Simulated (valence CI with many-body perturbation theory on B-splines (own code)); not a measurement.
**Forbidden lines of Lr XXI**

Computed by valence CI with perturbative core correlation (CI+MBPT): five valence electrons over a frozen Dirac-Fock core [Xe] 4f14 5d10, radial functions for each j: 7 s, 7 p, 7 d, 7 f, 4 g, 2 h, with the one-electron correlation potential Σ1, the two-electron term Σ2, the three-electron term Σ3, Breit, model QED; selected CI, second order for the rest, scaled by the run's own slope (own B-spline code, finite nucleus).

No measured levels were compared; by estimate terms of the open shell hold to a few per cent of their energy, and close levels can change places. Among the levels kept, up to 1500 cm⁻¹ of a level comes from second order outside the variational space, and about a tenth of that is noise between levels of different J, which matters for small intervals.

Lines 51 to 100 of 120 in falling wavelength, among levels below 288460 cm⁻¹, chosen from the decays that carry over 1 % of a level's rate. Wavelengths and rates use the calculated energies, so an error of 2000 cm⁻¹ moves a line at 311.3 nm by 6.2 % and its rate by three times that or more. Electric multipoles are in the length gauge, E1 and E2 with the static RPA response of the core. S is in atomic units (e²a₀⁴ for E2 and M2, e²a₀⁶ for E3), for M1 in squared Bohr magnetons. Weak lines are less certain than strong ones. Lines between different terms over intervals too small for the method are left out, as are lines whose strength nearly cancels. Where a level lies close to another of its J and parity, the split of strength between their lines is uncertain.

Levels are named by their leading jj configuration (3d3/2^4 stands for four electrons in 3d with j = 3/2), which in mixed levels can hold well under half, so a name can repeat and another be missing. Letters in brackets count levels of one name in rising energy.

```tsv
λ vac (nm)	Upper	Lower	Type	A (s⁻¹)	S (a.u.)
316.4	(5f7/2^3 6s^2) J=9/2	(5f5/2 5f7/2^2 6s^2) J=7/2 [a]	M1	3.98e+02	4.67e+00
311.3	(5f5/2^3 6s^2) J=5/2	(5f5/2^3 6s^2) J=9/2	E2	2.27e-01	3.55e-01
309.7	(5f5/2 5f7/2^2 6s^2) J=7/2 [a]	(5f5/2^2 5f7/2 6s^2) J=5/2 [a]	M1	6.50e+02	5.73e+00
308.8	(5f5/2 5f7/2^2 6s^2) J=5/2 [a]	(5f5/2^2 5f7/2 6s^2) J=7/2 [b]	M1	7.66e+01	5.02e-01
298.4	(5f5/2 5f7/2^2 6s^2) J=13/2 [b]	(5f5/2^2 5f7/2 6s^2) J=11/2 [b]	M1	1.36e+02	1.88e+00
297.9	(5f7/2^3 6s^2) J=9/2	(5f5/2 5f7/2^2 6s^2) J=9/2 [a]	M1	2.23e+02	2.18e+00
291.7	(5f5/2 5f7/2^2 6s^2) J=15/2	(5f5/2^2 5f7/2 6s^2) J=13/2	M1	3.51e+02	5.17e+00
287.0	(5f5/2 5f7/2^2 6s^2) J=3/2 [b]	(5f5/2^2 5f7/2 6s^2) J=5/2 [b]	M1	1.34e+02	4.70e-01
285.2	(5f5/2 5f7/2^2 6s^2) J=3/2 [b]	(5f5/2^2 5f7/2 6s^2) J=1/2	M1	5.07e+02	1.74e+00
284.6	(5f5/2^2 5f7/2 6s^2) J=11/2 [b]	(5f5/2^2 5f7/2 6s^2) J=11/2 [a]	M1	3.01e+01	3.09e-01
283.6	(5f5/2 5f7/2^2 6s^2) J=3/2 [b]	(5f5/2^2 5f7/2 6s^2) J=3/2 [b]	M1	3.24e+02	1.10e+00
283.3	(5f5/2 5f7/2^2 6s^2) J=3/2 [a]	(5f5/2^2 5f7/2 6s^2) J=5/2 [a]	M1	1.17e+02	3.94e-01
281.9	(5f5/2 5f7/2^2 6s^2) J=9/2 [b]	(5f5/2^2 5f7/2 6s^2) J=7/2 [b]	M1	4.96e+02	4.12e+00
280.2	(5f5/2 5f7/2^2 6s^2) J=3/2 [a]	(5f5/2^2 5f7/2 6s^2) J=3/2 [a]	M1	7.90e+02	2.58e+00
276.2	(5f5/2 5f7/2^2 6s^2) J=9/2 [a]	(5f5/2^2 5f7/2 6s^2) J=9/2 [a]	M1	5.78e+02	4.51e+00
272.8	(5f5/2 5f7/2^2 6s^2) J=7/2 [b]	(5f5/2^2 5f7/2 6s^2) J=7/2 [b]	M1	4.14e+01	2.50e-01
272.6	(5f5/2 5f7/2^2 6s^2) J=11/2 [a]	(5f5/2^2 5f7/2 6s^2) J=13/2	M1	6.59e+01	5.94e-01
261.9	(5f5/2 5f7/2^2 6s^2) J=7/2 [a]	(5f5/2^2 5f7/2 6s^2) J=9/2 [a]	M1	1.03e+01	5.48e-02
257.7	(5f5/2^2 5f7/2 6s^2) J=9/2 [b]	(5f5/2^2 5f7/2 6s^2) J=11/2 [a]	M1	1.53e+01	9.69e-02
253.7	(5f5/2 5f7/2^2 6s^2) J=7/2 [c]	(5f5/2 5f7/2^2 6s^2) J=7/2 [a]	M1	1.98e+01	9.61e-02
253.0	(5f5/2 5f7/2^2 6s^2) J=13/2 [a]	(5f5/2^2 5f7/2 6s^2) J=11/2 [a]	M1	1.04e+03	8.77e+00
252.1	(5f5/2 5f7/2^2 6s^2) J=5/2 [a]	(5f5/2^2 5f7/2 6s^2) J=7/2 [a]	M1	2.25e+02	8.03e-01
251.7	(5f5/2^2 5f7/2 6s^2) J=9/2 [a]	(5f5/2^3 6s^2) J=9/2	M1	4.98e+02	2.94e+00
250.1	(5f5/2 5f7/2^2 6s^2) J=5/2 [b]	(5f5/2^2 5f7/2 6s^2) J=5/2 [b]	M1	6.07e+02	2.11e+00
247.4	(5f5/2 5f7/2^2 6s^2) J=5/2 [b]	(5f5/2^2 5f7/2 6s^2) J=3/2 [b]	M1	3.08e+02	1.04e+00
246.2	(5f5/2 5f7/2^2 6s^2) J=11/2 [a]	(5f5/2^2 5f7/2 6s^2) J=9/2 [a]	M1	3.72e+02	2.47e+00
242.4	(5f5/2 5f7/2^2 6s^2) J=13/2 [b]	(5f5/2^2 5f7/2 6s^2) J=15/2	M1	6.64e+01	4.91e-01
239.7	(5f5/2 5f7/2^2 6s^2) J=5/2 [a]	(5f5/2^2 5f7/2 6s^2) J=5/2 [a]	M1	8.73e+01	2.68e-01
239.5	(5f7/2^3 6s^2) J=15/2	(5f5/2 5f7/2^2 6s^2) J=13/2 [a]	M1	9.16e+02	7.47e+00
237.5	(5f5/2 5f7/2^2 6s^2) J=5/2 [a]	(5f5/2^2 5f7/2 6s^2) J=3/2 [a]	M1	2.04e+02	6.08e-01
233.9	(5f5/2 5f7/2^2 6s^2) J=9/2 [b]	(5f5/2^2 5f7/2 6s^2) J=7/2 [a]	M1	2.21e+01	1.05e-01
230.8	(5f5/2^2 5f7/2 6s^2) J=3/2 [b]	(5f5/2^3 6s^2) J=3/2	M1	2.26e+01	4.13e-02
230.8	(5f7/2^3 6s^2) J=9/2	(5f5/2^2 5f7/2 6s^2) J=9/2 [b]	M1	1.80e+02	8.21e-01
229.7	(5f5/2^2 5f7/2 6s^2) J=1/2	(5f5/2^3 6s^2) J=3/2	M1	4.06e+02	3.65e-01
228.5	(5f5/2^2 5f7/2 6s^2) J=5/2 [b]	(5f5/2^3 6s^2) J=3/2	M1	2.15e+02	5.70e-01
227.6	(5f5/2 5f7/2^2 6s^2) J=7/2 [b]	(5f5/2^2 5f7/2 6s^2) J=7/2 [a]	M1	7.33e+00	2.56e-02
223.5	(5f5/2 5f7/2^2 6s^2) J=17/2	(5f5/2^2 5f7/2 6s^2) J=15/2	M1	2.79e+02	2.08e+00
214.6	(5f5/2 5f7/2^2 6s^2) J=1/2	(5f5/2^2 5f7/2 6s^2) J=3/2 [a]	M1	9.10e+01	6.67e-02
212.8	(5f7/2^3 6s^2) J=9/2	(5f5/2^2 5f7/2 6s^2) J=11/2 [b]	M1	1.38e+02	4.91e-01
209.7	(5f5/2^2 5f7/2 6s^2) J=7/2 [a]	(5f5/2^3 6s^2) J=9/2	M1	1.03e+02	2.82e-01
208.2	(5f5/2 5f7/2^2 6s^2) J=5/2 [b]	(5f5/2^2 5f7/2 6s^2) J=7/2 [b]	M1	3.20e+02	6.43e-01
206.0	(5f5/2 5f7/2^2 6s^2) J=11/2 [b]	(5f5/2^2 5f7/2 6s^2) J=13/2	M1	5.72e+01	2.23e-01
205.9	(5f5/2 5f7/2^2 6s^2) J=9/2 [a]	(5f5/2^2 5f7/2 6s^2) J=11/2 [a]	M1	1.46e+02	4.72e-01
191.5	(5f5/2 5f7/2^2 6s^2) J=3/2 [b]	(5f5/2^2 5f7/2 6s^2) J=5/2 [a]	M1	2.22e+02	2.31e-01
191.0	(5f5/2 5f7/2^2 6s^2) J=13/2 [b]	(5f5/2^2 5f7/2 6s^2) J=13/2	M1	1.32e+02	4.77e-01
190.6	(5f5/2 5f7/2^2 6s^2) J=11/2 [b]	(5f5/2^2 5f7/2 6s^2) J=9/2 [a]	M1	2.98e+01	9.17e-02
188.8	(5f5/2 5f7/2^2 6s^2) J=11/2 [a]	(5f5/2^2 5f7/2 6s^2) J=11/2 [a]	M1	1.38e+02	4.14e-01
184.1	(5f5/2 5f7/2^2 6s^2) J=7/2 [c]	(5f5/2^2 5f7/2 6s^2) J=5/2 [b]	M1	2.82e+02	5.21e-01
183.3	(5f7/2^3 6s^2) J=9/2	(5f5/2^2 5f7/2 6s^2) J=7/2 [b]	M1	3.49e+01	7.96e-02
182.0	(5f5/2^2 5f7/2 6s^2) J=7/2 [b]	(5f5/2^3 6s^2) J=9/2	M1	1.74e+01	3.10e-02
```

Time and hardware: the calculation behind this needed 30 min (wall time) on one thread of Intel Xeon at 2.3 GHz. The host was shared, so the time is rough.
